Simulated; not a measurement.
`BC1(C)CO1` + `CCCCO` → `CCCC(C)O` + `BC1CO1`  (formal exchange of groups at a C–C bond)

Program: an electronic-structure code. Geometries: PBE0-D4/def2-TZVP. ΔE: electronic, gas phase. CCSD(T)/CBS is the MP2 limit (def2-TZVPP, def2-QZVPP) plus CCSD(T) − MP2 in def2-TZVPP, frozen cores. DFT in def2-TZVPP. HSE06 is defined as in plane-wave codes. One conformer a species, not always the lowest.

```csv
level,ΔE (kcal/mol),difference from CCSD(T)/CBS
revPBE-D4,0.2,0.5
PBE0-D4,0.2,0.5
B2PLYP,0.2,0.5
BLYP,0.6,0.9
r2SCAN0,0.1,0.4
HSE06,0.4,0.7
BHLYP,0.2,0.5
SCS-MP2/def2-TZVPP,-0.1,0.2
CCSD/def2-TZVPP,-0.2,0.1
SCS-MP2/def2-QZVPP,-0.1,0.2
CCSD(T)/CBS,-0.3,0
```

Largest T1 diagnostic among the species: 0.012.

Leaving LDA and LC-ωPBE aside and taking each functional with its dispersion term where it has one, the values, not all of them listed here, spread over 0.6 kcal/mol, from B97M-V to PBE-D4.

CCSD(T)/CBS has its own doubt, a few kJ/mol and more with outer-core shells, so smaller differences from it don't rank the levels.

Wall-clock times of runs on species here: PBE0-D4/def2-TZVP vibrational analysis (3 runs), 77 s to 3.7 min each. They ran on 2 to 4 threads of various AMD EPYC and Arm Neoverse processors. Shared hosts; development build.
